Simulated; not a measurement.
Correlation energies from several functionals, in hartree. Species: Yb+ [Xe] 4f14 6s1; As4+ [Ar] 3d10 4s1; Ba [Xe] 6s2. Method: non-relativistic Kohn-Sham, PBE, spin-polarised, spherical densities, point nucleus; computed with a radial shooting solver on a logarithmic mesh with Libxc functionals. Every spin shell is full or empty, so the densities are truly spherical. Functionals are evaluated on that one density, not self-consistently.

| functional | Yb+ | As4+ | Ba |
|---|---|---|---|
| PW92 | -7.0709 | -2.7568 | -5.3562 |
| Wigner | -3.7066 | -1.5409 | -2.9696 |
| Chachiyo | -6.9899 | -2.7180 | -5.2879 |
| PBE | -4.1043 | -1.4458 | -3.0091 |
| PBEsol | -4.6075 | -1.6534 | -3.4026 |
| LYP | -3.7084 | -1.4516 | -2.8321 |
| P86 | -4.6211 | -1.6405 | -3.4225 |
| AM05 | -6.6431 | -2.5469 | -4.9953 |
| OP (B88) | -3.6266 | -1.4095 | -2.7457 |
| TPSS | -4.1023 | -1.4474 | -3.0117 |
| revTPSS | -4.1391 | -1.4662 | -3.0496 |
| SCAN | -4.1686 | -1.4470 | -3.0165 |
| r2SCAN | -4.1865 | -1.4566 | -3.0357 |
| B95 | -5.0918 | -1.7592 | -3.6881 |
| Tao-Mo | -4.0067 | -1.3824 | -2.9105 |

Time and hardware: 3 timed runs behind this needed 0.18 to 0.32 s of wall time each, on one thread (processor not recorded).
